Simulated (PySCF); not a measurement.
Stretching ThS

Set-up: PySCF, spin-free X2C with a Gaussian nucleus, basis sets Th ANO-RCC-VDZP, S ANO-RCC-VDZP. Energies in eV from Th (6d2 7s2) + S in their ground configurations at the same level. State: singlet, about 0.2 electrons in the 5f shell (Mulliken).

All columns are PBE0. A positive dipole means Th(−)S(+).

```
R (Å)  E (eV)  μ (D)  Mulliken charge on Th (basis-dependent)  HOMO (eV)  LUMO (eV)  Mayer bond order  ⟨S²⟩
2.131  -5.440  -3.12                                     0.07      -4.71      -2.09              2.84  0.00
2.226  -6.061  -3.73                                     0.13      -4.82      -2.26              2.73  0.00
2.297  -6.279  -4.18                                     0.17      -4.91      -2.38              2.66  0.00
2.368  -6.334  -4.62                                     0.21      -5.00      -2.50              2.60  0.00
2.439  -6.267  -5.05                                     0.25      -5.08      -2.62              2.54  0.00
2.534  -6.034  -5.59                                     0.30      -5.18      -2.77              2.47  0.00
2.652  -5.588  -6.23                                     0.35      -5.30      -2.94              2.41  0.00
```

A fit through these points gives, at Re = 2.361 Å, μ = -4.58 D and dμ/dR = -6.10 D/Å; the reduced mass is 28.1 u.

Question: How strong is the fundamental in the double-harmonic approximation, I = 42.26·(dμ/dR)²/μred km/mol?

Answer: I = 42.26·(-6.10)²/28.1 = 56.0 km/mol at PBE0.

These are scalar-relativistic numbers at best; spin–orbit coupling would shift them, the dissociation energy most.
